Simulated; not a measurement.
The numbers below are computed, except where a source is named.
Q: These are the eigenvalues of the occupied orbitals of an atom or ion with whole-number occupations (eV). Level of theory: Dirac Kohn-Sham, LB94 model potential, spin-unpolarised, spherical densities, finite nucleus; Fermi nuclear charge, rms radius of each element as measured or else 0.836 A^(1/3) + 0.57 fm (a radial shooting solver on a logarithmic mesh with Libxc functionals).

1s1/2: -128028.9
2s1/2: -26316.31
2p1/2: -25541.15
2p3/2: -21014.01
3s1/2: -8592.626
3p1/2: -8235.432
3p3/2: -7164.767
3d3/2: -6598.517
3d5/2: -6384.263
4s1/2: -3839.674
4p1/2: -3678.819
4p3/2: -3339.841
4d3/2: -3088.185
4d5/2: -3020.675

Which element is it, and in what charge state? The configuration may be excited. Open shells, if any, fill j = l - 1/2 first.

A: Z = 95, americium, charge +51: Am51+ in [Kr] 4d8. The list shows which subshells hold electrons but not how many an open one holds; the 1s level, -4705 hartree, gives Z - s = 97.0 by -(Z - s)^2/2, which with screening and relativity narrows Z to a few neighbours, and the depths of the outer levels then fix element, charge and occupations together.

Run time: the run behind this took 0.08 s on one thread (processor not recorded).
